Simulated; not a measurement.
All-electron atom: Fe IV in [Ar] 3d5.

Calculated with a radial shooting solver on a logarithmic mesh with Libxc functionals: scalar-relativistic Kohn-Sham, LDA (Slater exchange, Perdew-Wang correlation), spin-polarised, spherical densities, point nucleus; open shells are filled with parallel spins first.

Energy parts (hartree):
| part | energy |
|---|---|
| total | -1268.22732 |
| kinetic | 1282.91270 |
| electron-nucleus | -3003.88065 |
| Hartree | 505.25088 |
| exchange-correlation | -52.51025 |

Orbitals (lengths in bohr, moments of r in powers of bohr):
1s up: occ. 1; eigenvalue (hartree) -257.9972; <1/r> 25.93
1s down: occ. 1; eigenvalue (hartree) -257.9966; <1/r> 25.93
2s up: occ. 1; eigenvalue (hartree) -31.47667; <1/r> 5.540
2s down: occ. 1; eigenvalue (hartree) -31.37264; <1/r> 5.552
2p up: occ. 3; eigenvalue (hartree) -27.05852; <1/r> 5.444
2p down: occ. 3; eigenvalue (hartree) -26.97824; <1/r> 5.455
3s up: occ. 1; eigenvalue (hartree) -4.87656; <1/r> 1.763
3s down: occ. 1; eigenvalue (hartree) -4.66391; <1/r> 1.752
3p up: occ. 3; eigenvalue (hartree) -3.63243; <1/r> 1.631
3p down: occ. 3; eigenvalue (hartree) -3.42488; <1/r> 1.617
3d up: occ. 5; eigenvalue (hartree) -1.66735; <1/r> 1.325
3d down: occ. 0; eigenvalue (hartree) -1.47167; <1/r> 1.289

The highest occupied level is 3d up at -45.371 eV. The density falls to 0.001 e/bohr^3 at r = 2.71 bohr. For comparison, the ionisation energy in NIST's Atomic Spectra Database is 54.91 eV (measured). In exact Kohn-Sham theory the highest level is minus the ionisation energy, but local and semilocal functionals leave it too shallow, through self-interaction and a potential that decays too fast; potentials with the right tail come closer. Summed over all electrons, <r^2> = 13.13 bohr^2, which gives a Langevin (diamagnetic) susceptibility term of -10.4 x 10^-6 cm^3/mol.

The calculation behind this needed 0.18 s (wall time) on one thread (processor not recorded).
